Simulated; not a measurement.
An input meant for VO2⁺ (charge 1, singlet).

```yaml
crystal:
  periodic: [false, false, false]
  atoms:
    - {symbol: V, position_ang: [0.002977, -0.003314, -0.392654]}
    - {symbol: O, position_ang: [0.949391, -0.012409, 0.203696]}
    - {symbol: O, position_ang: [-0.816316, 0.015723, 0.188951]}
basis:
  gaussian: {orbitals: def2-SVPD, fitting: {mean_field: def2-universal-jkfit}}
total_charge: 1
hamiltonian: {xc: {name: B97}}
scf: {lower_state_search: light}
```

```sh
$ dft run in.yaml --threads 4 --pin off --events-out ev --progress --plain --max-ram 3916MiB
```

Output, abridged:

```
Functional definition: B97
418 factors; integrals over basis functions are off by at most 1.5e-1 eV
mean field evaluation 1: about -29711.0926 eV, gradient 8.7e1 eV
mean field evaluation 2: about -29676.7411 eV, gradient 1.4e2 eV
mean field evaluation 4: about -29724.3337 eV, gradient 2.1e1 eV
mean field evaluation 8: about -29724.9790 eV, gradient 5.1e-2 eV
mean field -29724.97830843 eV, -1092.3728045208 hartree, gradient 5.6e-5 eV, S^2 0.000000; 0 other end points of the search recorded, 0 dependent functions left out
reference -29724.97834574 eV, -1092.3728058919 hartree; 19, 19 occupied and 61, 61 virtual orbitals, 418 factors
Total energy: -29724.97834574 eV, -1092.3728058919 hartree
```

In this input the geometry is squeezed to about two thirds of its size. Self-consistency was reached. The result belongs to that input, not to the species as meant.

The restricted singlet is unstable towards broken spin symmetry in Hartree–Fock (as tested in another run); at RKS B97/def2-SVPD this wasn't settled.

Cost: the run behind this (3 atoms in its input) took 0.85 s on 4 threads of Arm Neoverse V2. The host was shared, and the program was a development build.
